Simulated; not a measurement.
Breaking the B1–Br4 bond in BBrH2 (SMILES BBr) (multiplicity 1 held, fragments rigid). Energies count from the point at 1.903 Å.
Geometry at that point (charge 0, multiplicity 1):
```xyz
4

B     -0.8490    -1.2912     0.2112
H     -0.4717    -2.0737     1.0149
H     -1.8265    -1.4215    -0.4431
Br     0.1869     0.2843    -0.0465
```

```
level                                  energy at R = 6.090 Å (kcal/mol)  cost
-------------------------------------  --------------------------------  ----
R-HF/cc-pVDZ                                                     168.90     -
U-HF/cc-pVDZ                                                      81.45     -
R-MP2/cc-pVDZ                                                    136.26     -
U-MP2/cc-pVDZ                                                    107.93     -
R-SCS-MP2/cc-pVDZ                                                127.31     -
U-SCS-MP2/cc-pVDZ                                                105.49     -
R-CCSD/cc-pVDZ                                                   122.30     -
U-CCSD/cc-pVDZ                                                   103.66     -
R-CCSD(T)/cc-pVDZ                                                 36.05     -
U-CCSD(T)/cc-pVDZ                                                105.76     -
R-CCSDT/cc-pVDZ                                                  106.58     -
R-CCSDT(Q)/cc-pVDZ                                               101.24     -
CASSCF(6,4)/cc-pVDZ                                               91.83     -
SC-NEVPT2 on CASSCF(6,4)/cc-pVDZ                                 106.53    ×1
FIC-NEVPT4(SD) on CASSCF(6,4)/cc-pVDZ                            105.09    ×1
FIC-MRCISD on CASSCF(6,4)/cc-pVDZ                                103.13     -
FIC-MRCISD+Q on CASSCF(6,4)/cc-pVDZ                              104.90    ×1
```

The rows run from 36.05 (R-CCSD(T)/cc-pVDZ) to 168.90 kcal/mol (R-HF/cc-pVDZ). In cc-pVDZ the value moves U-HF 81.45, U-MP2 107.93, U-CCSD 103.66, U-CCSD(T) 105.76, a shift of 24.31 from U-HF to U-CCSD(T). At this distance restricted coupled cluster on a closed-shell reference breaks down: R-CCSD ends too high (122.30) and R-CCSD(T) has turned over and fallen far too low (36.05), which is a failure of the method and not the bond's true energy.

Restricted levels (R-, RO-) in cc, def2 and unpolarised 6-31G sets keep to the state of the molecule at rest. Unrestricted levels (U-) break spin symmetry where that is lower. Active spaces are followed from a long bond inwards. Curves can end on different states.

Cores are frozen in the correlated methods. Filled d and f shells under p-block atoms count as core.

Doubts at one or more of the structures used: a restricted determinant that unrestricted orbitals would lower (R-HF/cc-pVDZ, R-MP2/cc-pVDZ, R-SCS-MP2/cc-pVDZ, R-CCSD/cc-pVDZ, R-CCSD(T)/cc-pVDZ, R-CCSDT/cc-pVDZ, R-CCSDT(Q)/cc-pVDZ); a spin-contaminated determinant (U-HF/cc-pVDZ, U-MP2/cc-pVDZ, U-SCS-MP2/cc-pVDZ, U-CCSD/cc-pVDZ, U-CCSD(T)/cc-pVDZ); other coupled-cluster roots lie near (R-CCSD/cc-pVDZ, R-CCSD(T)/cc-pVDZ, R-CCSDT/cc-pVDZ, R-CCSDT(Q)/cc-pVDZ); T1 above 0.05 (R-CCSD/cc-pVDZ, R-CCSD(T)/cc-pVDZ, R-CCSDT/cc-pVDZ, R-CCSDT(Q)/cc-pVDZ); active orbitals that take no part (CASSCF(6,4)/cc-pVDZ, SC-NEVPT2 on CASSCF(6,4)/cc-pVDZ, FIC-NEVPT4(SD) on CASSCF(6,4)/cc-pVDZ, FIC-MRCISD on CASSCF(6,4)/cc-pVDZ, FIC-MRCISD+Q on CASSCF(6,4)/cc-pVDZ).

Run with an electronic-structure code. Each number belongs to the level named beside it.

Costs are rough ratios of core time to SC-NEVPT2 on CASSCF(6,4)/cc-pVDZ (about 2.0 s over the structures, on one shared machine); a dash marks a level with no comparable run of its own.
